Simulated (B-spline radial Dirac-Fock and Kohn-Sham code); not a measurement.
**Elastic and transport cross sections of francium for electrons**

The computed values come from a radial B-spline solver: relativistic (Dirac) partial waves in the static field of the Dirac-Fock atom with Furness-McCarthy exchange, without polarisation or absorption potentials. Below a few hundred eV the neglected polarisation potential matters, most of all at small angles. σ_tr1 and σ_tr2 weight the cross section with 1 − P₁ and 1 − P₂ of cos θ; "backward" is the share scattered beyond 90°.

```
energy (eV)  σ (a₀²)  σ_tr1 (a₀²)  σ_tr2 (a₀²)  σ/σ_tr1  backward (%)
         50     40.9         25.7         18.6     1.59            34
       70.4     35.1         19.2         17.9     1.83            28
         85     33.9         16.3         18.2     2.08            22
        100     33.1         13.9         17.8     2.38            17
        126     31.8         10.7         15.8     2.99            11
        168     29.8         7.41         12.2     4.02           6.2
        200        ?            ?            ?        ?             ?
        209     28.1         5.85         9.87     4.80           4.8
        216     27.8         5.68         9.59     4.89           4.7
        239     27.0         5.25         8.84     5.14           4.8
        272     25.9         4.87         8.07     5.32           5.3
        300     25.1         4.66         7.58     5.38           5.8
        380     22.9         4.31         6.54     5.31           7.3
        422     21.9         4.18         6.09     5.23           7.8
        500     20.2         3.95         5.36     5.12           8.3
        665     17.6         3.47         4.14     5.06           8.4
        791     16.1         3.14         3.47     5.12           8.1
```

Q: Fill in the row for 200 eV.

A: σ = 28.4 a₀², σ_tr1 = 6.10 a₀², σ_tr2 = 10.3 a₀², σ/σ_tr1 = 4.66, backward 4.9 %. The ratio σ/σ_tr1 is roughly the number of elastic collisions that randomise the direction.
